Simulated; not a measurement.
Reactions of C2H9NOSi (`NCOC[SiH3]`).

Program: an electronic-structure code. Geometries: PBE0-D4/def2-TZVP. ΔE: electronic, gas phase. CBS: MP2 limit from def2 TZ/QZ plus the TZ coupled-cluster correction, frozen cores. This one scheme is used for every species. Functionals use def2-TZVPP. B3LYP here is the variant with VWN-RPA as its local correlation; programs differ in this. For Se outer-core shells are correlated without core-valence functions, which leaves a few kJ/mol of doubt a bond. Scalar relativity is left out up to krypton. One conformer a species, not always the lowest.

| reaction | CCSD(T)/CBS(def2) (eV) |
| --- | --- |
| `NCOC[SiH3]` + `[F][AlH][SH]` → `[F][AlH][S][SiH3]` + `COCN` | -0.85 |
| `NCOC[SiH3]` + `OCS[SiH3]` → `[SiH3]OCS[SiH3]` + `COCN` | -1.08 |
| `NCOC[SiH3]` + `CC(Cl)Cl` → `[SiH3]CC(Cl)Cl` + `COCN` | ? |
| `NCOC[SiH3]` + `O[Si]F` → `F[Si]O[SiH3]` + `COCN` | -1.23 |
| `NCOC[SiH3]` + `[SiH3]S[SiH2]S` → `[SiH3]S[SiH2]S[SiH3]` + `COCN` | ? |
| `NCOC[SiH3]` + `[SiH3]C[SeH]` → `[SiH3]C[Se][SiH3]` + `COCN` | -0.84 |

Q: Fill in the missing values. (Estimate.)

A: the program gave: `NCOC[SiH3]` + `CC(Cl)Cl` → `[SiH3]CC(Cl)Cl` + `COCN`: -0.12 eV; `NCOC[SiH3]` + `[SiH3]S[SiH2]S` → `[SiH3]S[SiH2]S[SiH3]` + `COCN`: -0.95 eV.

Largest T1 diagnostic: 0.015, for `O[Si]F`.

Wall-clock times of runs on species here: PBE0-D4/def2-TZVP vibrational analysis (8 runs), 23 s to 3 min each. They ran on 2 to 4 threads of Arm Neoverse V1 or Arm Neoverse V2 (where recorded). Some shared hosts; development build.
